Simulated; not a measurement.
System: C3H6S, charge 0, singlet. C3H6S (SMILES C1CSC1).
B3LYP-D3(BJ)/def2-TZVP minimum from the program:
```
C
H 1 1.0897
H 1 1.0913 2 108.40
C 1 1.5398 2 110.51 3 127.23
H 4 1.0876 1 116.43 2 -20.36
H 4 1.0895 5 109.53 1 130.61
C 1 1.5398 2 110.51 3 -127.23
H 7 1.0876 1 116.43 2 20.36
H 7 1.0895 8 109.53 1 -130.61
S 4 1.8489 5 114.13 6 125.09
```
Charge 0, spin multiplicity 1.

Property: enthalpy of formation at 298 K (by atomisation, with harmonic B3LYP-D3(BJ) thermal terms and the atoms' measured values of the G2/97 table; no spin-orbit terms), in kcal/mol. Open shells are spin-unrestricted; no spin-orbit coupling. Cores are frozen in correlated methods. Rows without X2C or -DK are non-relativistic. CBS(X,Y): correlation extrapolated as X^-3, Hartree-Fock from the larger set. A bracket is a step between two methods taken in the basis named. Functionals run without relativity, which enters their misses. Double hybrids freeze cores in their MP2 part. 'core' is core correlation in cc-pwCVTZ (1s frozen past Ne), 'X2C' scalar relativity in cc-pVTZ-DK, both at CCSD(T). Where a partner has so few electrons that a lower coupled-cluster level is exact, that level stands in.

Measured: 14.5 kcal/mol, 60.6 kJ/mol (CRC Handbook, as tabulated in the package chemicals); atomic spin-orbit terms, which the calculations lack, would raise the computed values.

Question: Rank these levels by their absolute error against that value, smallest first: CCSD/cc-pV(T+d)Z; B2PLYP/def2-TZVPD; CCSD(T)/CBS(cc-pV(T+d)Z,cc-pV(Q+d)Z) + [CCSDT(Q) - CCSD(T)]/cc-pV(D+d)Z + core + X2C; HF/cc-pV(Q+d)Z; r2SCANh/def2-TZVPD.

Answer: CCSD(T)/CBS(cc-pV(T+d)Z,cc-pV(Q+d)Z) + [CCSDT(Q) - CCSD(T)]/cc-pV(D+d)Z + core + X2C (12.5 kcal/mol, error -2.0), r2SCANh/def2-TZVPD (18.5 kcal/mol, error 4.0), B2PLYP/def2-TZVPD (29.0 kcal/mol, error 14.5), CCSD/cc-pV(T+d)Z (52.0 kcal/mol, error 37.5), HF/cc-pV(Q+d)Z (257.3 kcal/mol, error 242.8)
